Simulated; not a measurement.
Relaxation of C3H7FSSn (13 atoms, charge 0, multiplicity 1), to a largest force component of 0.015 eV/Å in at most 40 steps.

All numbers below come from an electronic-structure code, RKS BLYP-D4/def2-SVP.

```xyz
13
Properties=species:S:1:pos:R:3
C -0.201 -1.027 2.090
S 0.012 -1.597 0.385
C 0.659 -0.011 -0.231
C 0.814 0.096 -1.686
Sn -0.858 1.339 -0.928
F -2.542 0.501 -1.364
H -0.654 -1.795 2.699
H -0.917 -0.109 2.062
H 0.720 -0.649 2.567
H 1.562 0.436 0.336
H 1.605 0.649 -2.047
H 0.407 -0.802 -2.221
H -0.585 2.935 -1.645
```

**Question.** Where does it end, and by what steps?

**Answer.** The forces met the threshold. After 22 steps the energy has fallen by 2.102 eV; H13 moved furthest, 0.89 Å. Parted: C3–Sn5, C4–Sn5.

| step | energy less start (eV) | largest force component (eV/Å) | accepted |
| --- | --- | --- | --- |
| 0 | 0.0000 | 2.624 | yes |
| 1 | -0.7278 | 1.100 | yes |
| 2 | -1.1856 | 2.133 | yes |
| 3 | -1.6259 | 2.380 | yes |
| 4 | -1.9292 | 1.006 | yes |
| 5 | -2.0172 | 0.620 | yes |
| 6 | -2.0573 | 0.988 | yes |
| 7 | -2.0782 | 0.221 | yes |
| 8 | -2.0829 | 0.149 | yes |
| 9 | -2.0907 | 0.060 | yes |
| 10 | -2.0953 | 0.096 | yes |
| 11 | -2.0973 | 0.102 | yes |
| 12 | -2.0991 | 0.058 | yes |
| 13 | -2.1000 | 0.056 | yes |
| 14 | -2.1007 | 0.048 | yes |
| 15 | -2.1015 | 0.064 | yes |
| 16 | -2.1018 | 0.036 | yes |
| 17 | -2.1021 | 0.034 | yes |
| 18 | -2.1020 | 0.051 | no |
| 19 | -2.1023 | 0.024 | yes |
| 20 | -2.1024 | 0.023 | yes |
| 21 | -2.1025 | 0.015 | yes |
| 22 | -2.1025 | 0.012 | yes |

```xyz
13
Properties=species:S:1:pos:R:3
C -0.172 -1.051 2.180
S -0.158 -1.515 0.399
C 0.838 -0.214 -0.245
C 0.882 0.141 -1.567
Sn -1.200 1.887 -0.753
F -2.335 0.395 -1.458
H -0.726 -1.850 2.706
H -0.695 -0.087 2.325
H 0.857 -0.996 2.584
H 1.511 0.273 0.482
H 1.638 0.854 -1.924
H 0.230 -0.335 -2.313
H -0.650 2.463 -2.402
```

Whether the end is a true minimum wasn't checked by a vibrational analysis.

The run took 85 s on 2 threads of Arm Neoverse V1 (shared host), peak memory 0.18 GiB.
